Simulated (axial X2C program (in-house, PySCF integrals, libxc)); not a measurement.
## Which molecule has these constants?

Computed with an in-house relativistic program for diatomic molecules, spin-free (one-electron X2C) or two-component (2c: spin–orbit coupling with atomic mean-field Coulomb and Gaunt terms, which also bring small scalar terms), in Dyall basis sets with cores contracted in-house; open shells are unrestricted.

A two-component PBE0 calculation in a Dyall 3-zeta basis gave Re = 2.191 Å, ωe = 430.8 cm⁻¹, De = 2.90 eV, dipole magnitude 4.30 D, Ω = 0.

Question: Which molecule is it?
A. RgF
B. TsF
C. NhF
D. SgF
E. McF

Answer: C. The others have McF 2.301 Å and 392.5 cm⁻¹ (Ω = 0); RgF 1.896 Å and 663.3 cm⁻¹ (Ω = 0); TsF 2.221 Å and 465.3 cm⁻¹ (Ω = 0); SgF 1.897 Å and 652.5 cm⁻¹ (Ω = 1/2).

Each entry is the lowest single determinant of a limited PBE0 search at one distance. De goes to single-determinant-based atoms at the same level (for ions the charge split of lowest energy) and is withheld (n/a) where an atom does not fit its ground term or J level. Main or longest-lived isotopes. One determinant is a doubtful description, or other states lie close, for McF, SgF; these need not be ground states, and all values refer to the states named. With several unpaired electrons the Ω given is that of one determinant, not necessarily of the lowest component. Some light 2c atoms are not at their ground J level, so De misses part of their lowering (0.04 eV or less). The functionals have no current term, which raises determinants with orbital currents.

Cost: 5 timed runs behind this (inputs of 2 atoms) took 7.7 to 23 s of wall time each (median 9.8 s), on one thread of Arm Neoverse N1 or Intel Xeon at 2.3 GHz. The hosts were shared with other jobs, which can slow a run.
